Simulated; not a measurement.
Reactions of F₂H₄Si₂ (`F[SiH](F)[SiH3]`).

Calculated with an electronic-structure code (gas phase, PBE0-D4/def2-TZVP geometries, no zero-point term in ΔE). CCSD(T)/CBS adds triple-zeta CCSD(T) − MP2 to the extrapolated MP2 energy (def2 sets, frozen cores). This one scheme is used for every species, atoms too. Double bonds are as drawn, so ΔE can hold a change between cis and trans. DFT in def2-TZVPP. B3LYP here is the variant with VWN-RPA as its local correlation; programs differ in this. Open shells (•) are unrestricted, without spin–orbit coupling. Spin–orbit coupling would lower the free atoms: a little for F. Each species was taken in one conformer, which may not be the lowest.

```csv
reaction,PBE-D4 (kcal/mol),B3LYP-D4 (kcal/mol),HF/CBS(def2) (kcal/mol),ωB97X-V (kcal/mol),CCSD(T)/CBS(def2) (kcal/mol)
`F[SiH](F)[SiH3]` + `BN` → `BN[SiH](F)F` + SiH₄,-13.2,-17.6,-23.0,-17.8,-19.1
`F[SiH](F)[SiH3]` + `O[Si](F)(F)CCl` → `F[SiH2][SiH](F)F` + `O[SiH](F)CCl`,10.2,9.9,10.0,10.1,10.4
`F[SiH](F)[SiH3]` + F• → `F[SiH](F)[SiH2]`• + H–F,-53.0,-46.3,-23.4,-43.9,-48.6
`F[SiH](F)[SiH3]` + H₂ → `F[SiH2]F` + SiH₄,-3.4,-7.1,-14.9,-7.5,-7.7
`F[SiH](F)[SiH3]` + `N[SiH](Cl)Cl` → `F[SiH](F)N[SiH](Cl)Cl` + SiH₄,-17.5,-22.1,-25.1,-21.6,-22.8
`F[SiH](F)[SiH3]` + `C[SiH3]` → `F[SiH]([SiH3])C[SiH3]` + H–F,29.9,33.2,40.5,33.0,31.6
`F[SiH](F)[SiH3]` + `C[SiH2]/C=C/[SiH3]` → `C[SiH2][SiH](F)[SiH3]` + `F/C=C/[SiH3]`,42.7,48.7,54.6,48.0,52.2
`F[SiH](F)[SiH3]` + `[SiH3]C#CS` → `[SiH3]C#CS[SiH3]` + `F[SiH2]F`,-13.8,-16.2,-18.4,-15.8,-17.5
`F[SiH](F)[SiH3]` + H₂S → `F[SiH](F)S` + SiH₄,-15.7,-17.3,-19.3,-17.5,-18.1
`F[SiH](F)[SiH3]` + `BN[SiH2]CO` → `B[Si](F)(F)[SiH3]` + `N[SiH2]CO`,37.3,39.3,40.6,38.4,39.2
```

Largest T1 diagnostic: 0.014, for `F[SiH](F)[SiH2]`•.

Wall times of runs on species here (2 to 15 atoms): PBE-D4/def2-TZVPP single point (25 runs), 0.1 to 6.5 s each on 2 to 4 threads, plus one NVIDIA H100 GPU for 3 of the runs; PBE0-D4/def2-TZVP vibrational analysis (20 runs), 0.15 s to 3.1 min each on 2 to 4 threads. They ran on various AMD EPYC, Arm Neoverse and Intel Xeon processors (where recorded). Some hosts and some GPUs were shared with other jobs. The program was a development build.
